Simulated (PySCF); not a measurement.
Isomers of C6H12OSi2, one GFN2-xTB conformer each. Single-point energies are computed at PBE0/pcSseg-1 (PySCF, gas phase, no added dispersion term), electronic only.

```
                           SMILES  GFN2-xTB relative energy (kcal/mol)
C=C1CC[C@@H]2[SiH2]O[SiH2][C@H]12                                  2.7
  C=C(C)[C@@]1([SiH3])C=CO[SiH2]1                                 57.6
        C=CC1=C(CCO)[SiH2][SiH2]1                                119.5
          CCC1=C[SiH2]C=C[SiH2]O1                                 60.8
     CC1=C2[SiH2]O[SiH2][C@H]2CC1                                  0.0
     C#C[SiH2][Si@H]1C[C@H](CO)C1                                134.3
```

Conformers: `[CH2:1]=[C:2]1[CH2:3][CH2:4][C@@H:5]2[SiH2:6][O:7][SiH2:8][C@H:9]12` with C1–C2–C3–C4 -165°, C2–C3–C4–C5 -33°, C3–C4–C5–Si6 155°, C4–C5–Si6–O7 -91°; `[CH2:1]=[C:2]([CH3:3])[C@@:4]1([SiH3:5])[CH:6]=[CH:7][O:8][SiH2:9]1` with C1–C2–C4–Si5 -128°; `[CH2:1]=[CH:2][C:3]1=[C:4]([CH2:5][CH2:6][OH:7])[SiH2:8][SiH2:9]1` with C1–C2–C3–C4 -179°, C3–C4–C5–C6 154°, C4–C5–C6–O7 53°, C5–C6–O7–H 59°; `[CH3:1][CH2:2][C:3]1=[CH:4][SiH2:5][CH:6]=[CH:7][SiH2:8][O:9]1` with C1–C2–C3–C4 -106°; `[CH3:1][C:2]1=[C:3]2[SiH2:4][O:5][SiH2:6][C@H:7]2[CH2:8][CH2:9]1` with C2–C3–Si4–O5 149°, C3–Si4–O5–Si6 2°, Si4–O5–Si6–C7 10°, O5–Si6–C7–C8 -138°; `[CH:1]#[C:2][SiH2:3][Si@H:4]1[CH2:5][C@H:6]([CH2:7][OH:8])[CH2:9]1` with C2–Si3–Si4–C5 70°, C5–C6–C7–O8 178°, C6–C7–O8–H 52°, Si3–Si4–C5–C6 100°, Si4–C5–C6–C7 136°, C5–C6–C9–Si4 -14°, Si3–Si4–C9–C6 -102°.

Q: What does PBE0/pcSseg-1 give for the same structures?

A: 
```csv
SMILES,PBE0/pcSseg-1 E (Eh),PBE0/pcSseg-1 (kcal/mol),GFN2-xTB (kcal/mol),point group
CC1=C2[SiH2]O[SiH2][C@H]2CC1,-889.46637,0.0,0.0,C1
C=C1CC[C@@H]2[SiH2]O[SiH2][C@H]12,-889.45959,4.3,2.7,C1
CCC1=C[SiH2]C=C[SiH2]O1,-889.40015,41.6,60.8,C1
C=C(C)[C@@]1([SiH3])C=CO[SiH2]1,-889.37932,54.6,57.6,C1
C=CC1=C(CCO)[SiH2][SiH2]1,-889.33861,80.2,119.5,C1
C#C[SiH2][Si@H]1C[C@H](CO)C1,-889.31330,96.1,134.3,C1
```

Both levels put the same isomer lowest; measured from each level's own lowest isomer, the values differ by up to 39.3 kcal/mol (C=CC1=C(CCO)[SiH2][SiH2]1: 119.5 against 80.2). As drawn, the lowest has an Si–O bond and a C=C bond outside aromatic rings, which the highest lacks; the highest has a four-membered ring, a C≡C bond and an O–H bond, which the lowest lacks.

Q: Which frontier levels, dipoles and rotational constants go with these structures?

A: 
```csv
SMILES,"HOMO (eV, PBE0/pcSseg-1)",LUMO (eV),dipole (D),"A, B, C (MHz)"
CC1=C2[SiH2]O[SiH2][C@H]2CC1,-6.74,-0.18,2.47,"1826, 1071, 713.9"
C=C1CC[C@@H]2[SiH2]O[SiH2][C@H]12,-6.80,0.02,1.65,"2007, 1059, 781.1"
CCC1=C[SiH2]C=C[SiH2]O1,-6.98,-0.80,0.93,"1746, 898.7, 635.0"
C=C(C)[C@@]1([SiH3])C=CO[SiH2]1,-6.45,0.10,0.88,"1522, 1047, 924.7"
C=CC1=C(CCO)[SiH2][SiH2]1,-6.73,-1.14,2.53,"1815, 828.0, 587.0"
C#C[SiH2][Si@H]1C[C@H](CO)C1,-7.46,-0.60,1.56,"3133, 456.7, 434.5"
```

Cost: 6 timed runs behind this (PBE0/pcSseg-1 NMR shielding; inputs of 21 atoms) took 40 s to 3.4 min of wall time each (median 92 s), on one thread of various Arm Neoverse and Intel Xeon processors. The hosts were shared, so the times are rough.
